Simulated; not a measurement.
Ionisation ladder of americium, from Am66+ to Am87+. Each ion is in the ground configuration listed by NIST, and IE = E(next ion) - E(this ion). Method: scalar-relativistic Kohn-Sham, PBE, spin-unpolarised, spherical densities, point nucleus; computed with a radial shooting solver on a logarithmic mesh with Libxc functionals.

species	configuration	E (hartree)	IE, Delta-SCF (eV)	-e(HOMO) (eV)	HOMO	<r> HOMO (bohr)	IE, NIST (eV)	kind	error (eV)
Am66+	[Ar] 3d10 4s1	-26454.7063	5075.3	5035.5	4s	0.271	5050	theory	+25.3
Am67+	[Ar] 3d10	-26268.1934	8142.4	8058.0	3d	0.128	8040	theory	+102.4
Am68+	[Ar] 3d9	-25968.9675	8323.1	8238.0	3d	0.128	8210	theory	+113.1
Am69+	[Ar] 3d8	-25663.0995	8505.3	8419.5	3d	0.127	8390	theory	+115.3
Am70+	[Ar] 3d7	-25350.5353	8689.0	8602.4	3d	0.126	8590	theory	+99.0
Am71+	[Ar] 3d6	-25031.2220	8874.0	8786.7	3d	0.125	8770	theory	+104.0
Am72+	[Ar] 3d5	-24705.1073	9060.5	8972.5	3d	0.125	8950	theory	+110.5
Am73+	[Ar] 3d4	-24372.1402	9248.3	9159.6	3d	0.124	9380	theory	-131.7
Am74+	[Ar] 3d3	-24032.2706	9437.5	9348.1	3d	0.123	9560	theory	-122.5
Am75+	[Ar] 3d2	-23685.4502	9627.9	9537.9	3d	0.123	9770	theory	-142.1
Am76+	[Ar] 3d1	-23331.6321	9819.5	9728.9	3d	0.122	9960	theory	-140.5
Am77+	[Ar]	-22970.7719	10812.9	10735.0	3p	0.136	10490	theory	+322.9
Am78+	[Ne] 3s2 3p5	-22573.4051	10985.7	10907.1	3p	0.135	10650	theory	+335.7
Am79+	[Ne] 3s2 3p4	-22169.6899	11158.8	11079.7	3p	0.135	10830	theory	+328.8
Am80+	[Ne] 3s2 3p3	-21759.6134	11332.0	11252.5	3p	0.134	11000	theory	+332.0
Am81+	[Ne] 3s2 3p2	-21343.1694	11505.2	11425.3	3p	0.134	12400	theory	-894.8
Am82+	[Ne] 3s2 3p1	-20920.3619	11677.9	11597.8	3p	0.133	12600	theory	-922.1
Am83+	[Ne] 3s2	-20491.2088	13074.2	12993.1	3s	0.131	13000	theory	+74.2
Am84+	[Ne] 3s1	-20010.7410	13247.9	13165.6	3s	0.131	13190	theory	+57.9
Am85+	[Ne]	-19523.8888	28303	28085	2p	0.0504	27110	theory	+1192.5
Am86+	[He] 2s2 2p5	-18483.7908	28773	28554	2p	0.0502	27550	theory	+1223.3
Am87+	[He] 2s2 2p4	-17426.3924	29246	29024	2p	0.0499	28040	theory	+1205.7

Reference values: NIST Atomic Spectra Database (exp. = measured, semi-emp. = semi-empirical, theory = theoretical value adopted there). The ionisation energy per charge of the ion left behind rises most, in proportion, at Am85+ ([Ne]), from 155.86 to 329.10 eV. Spin polarisation and multiplet splitting are left out, so open shells lie too high by an amount that depends on their filling. Spin-orbit splitting is averaged out at the scalar-relativistic level.

Beside tabulated values, note that spin-unpolarised runs miss the spin-polarisation part of the exchange energy of open shells, and scalar-relativistic runs lack spin-orbit coupling.

Cost: 23 timed runs behind this took 0.07 to 0.16 s of wall time each (median 0.12 s), on one thread (processor not recorded).
